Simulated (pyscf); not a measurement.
Thermochemistry of product channels of F–Ge•(F)–F (SMILES [F][Ge]([F])[F]) + GeH₂ (SMILES [GeH2]) [singlet] on the doublet surface, in eV, from ωB97M-D3(BJ)/def2-TZVP energies (ideal gas, 1 atm, RRHO with modes under 100 cm⁻¹ raised to 100, one conformer, R ln 2 for chiral ones without a mode under 150 cm⁻¹). Optimised with ωB97X-D3(BJ)/def2-SVP in PySCF.

```tsv
products	ΔE	ΔH(298 K)	ΔG(298 K)	ΔG(600 K)
F–Ge(F)(F)–GeH₂• (SMILES [F][Ge]([F])([F])[GeH2])	-2.12	-2.01	-1.58	-1.16
F–GeH₂–Ge•(F)–F (SMILES [F][GeH2][Ge]([F])[F])	-1.96	-1.84	-1.41	-0.98
```

The structure used for F–GeH₂–Ge•(F)–F has a small imaginary frequency, so it isn't a confirmed minimum and its row is less certain. These are energies of the channels, which say nothing of barriers. Elements up to Kr have no core potential and no relativistic terms here.
